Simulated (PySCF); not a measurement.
**Two-component Hartree-Fock for Ds⁹²⁺ (darmstadtium, charge +92)**

Start: [Ar]. Calculated with PySCF 2.14 in an even-tempered Gaussian basis (16 s from 15 bohr⁻², ratio 2.6; 15 p from 20 bohr⁻², ratio 2.6; 5 d from 20 bohr⁻², ratio 2.8; 3 f from 290 bohr⁻², ratio 2.8): generalised Hartree-Fock with the X2C-1e Hamiltonian and a Gaussian nucleus; spin-orbit coupling (SO) screened by Boettger's factors.

| spinor shell | electrons | ε, screened SO (eV) | weight of nominal j (screened SO) | rms radius, screened SO (bohr) |
| --- | --- | --- | --- | --- |
| 1s1/2 | 2 | -192098.8 | 1.000 | 0.0112 |
| 2s1/2 | 2 | -46040.1 | 1.000 | 0.0456 |
| 2p1/2 | 2 | -45048.4 | 1.000 | 0.0373 |
| 3s1/2 | 2 | -17945.7 | 1.000 | 0.113 |
| 3p1/2 | 2 | -17535.6 | 1.000 | 0.106 |
| 3p3/2 | 4 | -14860.2 | 1.000 | 0.126 |

Q: Where does 2p3/2 lie, and what is the 2p spin-orbit splitting (screened SO)?

A: At -35167.6 eV, 9880.8 eV above 2p1/2.

```tsv
quantity	screened SO
E (hartree)	-33105.58391
M_J	0
⟨J²⟩	0.000
⟨L²⟩	0.394
⟨S²⟩	0.394
```

Breit and QED terms are absent; they matter most for the inner s and p1/2 levels.

Densities and radii are taken from the X2C orbitals without a picture-change correction, which distorts them close to the nucleus.

Run time: the PySCF run behind this took 3.6 s on one thread of AMD EPYC 7R13. The host was shared with other jobs. Work shared with other runs, such as the integrals, isn't counted.
